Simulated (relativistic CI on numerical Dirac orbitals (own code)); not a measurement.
Method of calculation: Dirac-Coulomb-Breit CI, separate exchange-only KLI orbitals for each configuration, model QED, unscaled Slater integrals (own radial code, finite nucleus).

Configurations in the expansion (outside the closed core [Kr] 4d10): 4f¹⁴5s²5p⁶5d, 4f¹⁴5s²5p⁶5f, 4f¹⁴5s²5p⁵5d², 4f¹⁴5s²5p⁶6s, 4f¹⁴5s²5p⁶5g, 4f¹⁴5s5p⁶5d², 4f¹⁴5s²5p⁵5d5f, 4f¹⁴5s²5p⁶6p, 4f¹⁴5s²5p⁵5d5g, 4f¹⁴5s5p⁶5d5f, 4f¹⁴5s²5p⁶6d, 4f¹⁴5s²5p⁵5d6s, 4f¹⁴5s5p⁶5d5g, 4f¹⁴5s²5p⁶6f, 4f¹⁴5s²5p⁶7s, 4f¹⁴5s²5p⁵5d6p, 4f¹⁴5s²5p⁶7p, 4f¹⁴5s²5p⁶6g, 4f¹³5s²5p⁶5d², 4f¹⁴5p⁶5d³, 4f¹⁴5p⁵5d⁴, 4f¹⁴5p⁵5d³5f, 4f¹⁴5p⁶5d5f², 4f¹⁴5p⁶5f³, 4f¹⁴5p⁵5d²5f², 4f¹⁴5p⁶5f²6s, 4f¹⁴5p⁶5f²5g, 4f¹⁴5p⁵5d5f³, 4f¹⁴5s5p⁶5f², 4f¹⁴5s5p⁵5f³. Double excitations out of closed p, d and f shells are left out; levels of such configurations are missing from the list, as are those of other unlisted configurations, and high levels can miss mixing partners. These lack a partner that the ground configuration has and come out too high: 4f¹⁴5s²5p⁵5d5g, 4f¹⁴5s²5p⁵5d6s, 4f¹⁴5s²5p⁵5d6p, 4f¹³5s²5p⁶5d², 4f¹⁴5s²5p⁶6p.

At this charge energies of transitions that change n are usually good to better than 1 %, and those within a shell (Δn = 0) to a few per cent.

Outline of the computed level scheme of Bk XXIX. Lowest level of each configuration: 4f¹⁴5s²5p⁶5d ²D3/2 at 0.000 eV; 4f¹⁴5s²5p⁵5d² ⁴D°3/2 at 113.837 eV; 4f¹⁴5s²5p⁶5f ²F°5/2 at 172.188 eV; 4f¹⁴5s²5p⁶6s ²S1/2 at 183.834 eV; 4f¹⁴5s²5p⁶6p ²P°1/2 at 220.107 eV.

Some strong electric-dipole decays among the lowest 45 levels: 4f¹⁴5s²5p⁵5d² ²D°5/2 → 4f¹⁴5s²5p⁶5d ²D5/2 (3.1e+12 s⁻¹); 4f¹⁴5s²5p⁵5d² ²P°1/2 → 4f¹⁴5s²5p⁶5d ²D3/2 (3.0e+12 s⁻¹); 4f¹⁴5s²5p⁵5d² ²D°3/2 → 4f¹⁴5s²5p⁶5d ²D3/2 (3.0e+12 s⁻¹); 4f¹⁴5s²5p⁵5d² ²F°7/2 → 4f¹⁴5s²5p⁶5d ²D5/2 (2.0e+12 s⁻¹); 4f¹⁴5s²5p⁶5f ²F°5/2 → 4f¹⁴5s²5p⁶5d ²D3/2 (1.4e+12 s⁻¹); 4f¹⁴5s²5p⁵5d² ²D°3/2 → 4f¹⁴5s²5p⁶5d ²D3/2 (1.3e+12 s⁻¹); 4f¹⁴5s²5p⁵5d² ⁴G°5/2 → 4f¹⁴5s²5p⁶5d ²D3/2 (1.1e+12 s⁻¹); 4f¹⁴5s²5p⁶5f ²F°7/2 → 4f¹⁴5s²5p⁶5d ²D5/2 (1.0e+12 s⁻¹).

LS names give the leading component of a level, which can be under half, so a name can repeat, a term be missing and a line seem to break the LS rules.

The run behind this took 11 s of wall time on one thread of AMD EPYC 9R45 (Zen 5). The host was shared with other jobs, which can slow a run.
